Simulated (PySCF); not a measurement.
GaH₃Se₂. Atoms are numbered in the order given.

```xyz
6

Ga     0.0000     0.0000    -0.7982
H      0.0000     0.0000    -2.3601
Se     0.0000    -2.0408     0.3492
H      0.0000    -1.4061     1.6815
Se     0.0000     2.0408     0.3492
H      0.0000     1.4061     1.6815
```

Geometry optimised at B3LYP-D3(BJ)/def2-SVP. The structure was generated by enumeration; whether it is a known compound was not checked. Other conformers were not sampled.

Level of theory: ωB97X/def2-TZVPD run with PySCF.

Mulliken values depend strongly on the basis, most of all with diffuse functions as here. ESP charges are fitted to the potential on shells at 1.4 to 2.0 van der Waals radii. Atomic charges (e):

```json
[
 {"atom": "Ga1", "IAO": "0.41", "ESP fit": "0.29", "meta-Löwdin": "0.30", "Mulliken": "0.51"},
 {"atom": "H2", "IAO": "-0.12", "ESP fit": "-0.04", "meta-Löwdin": "-0.06", "Mulliken": "-0.16"},
 {"atom": "Se3", "IAO": "-0.20", "ESP fit": "-0.24", "meta-Löwdin": "-0.18", "Mulliken": "-0.29"},
 {"atom": "H4", "IAO": "0.05", "ESP fit": "0.12", "meta-Löwdin": "0.06", "Mulliken": "0.11"},
 {"atom": "Se5", "IAO": "-0.20", "ESP fit": "-0.24", "meta-Löwdin": "-0.18", "Mulliken": "-0.29"},
 {"atom": "H6", "IAO": "0.05", "ESP fit": "0.12", "meta-Löwdin": "0.06", "Mulliken": "0.11"}
]
```
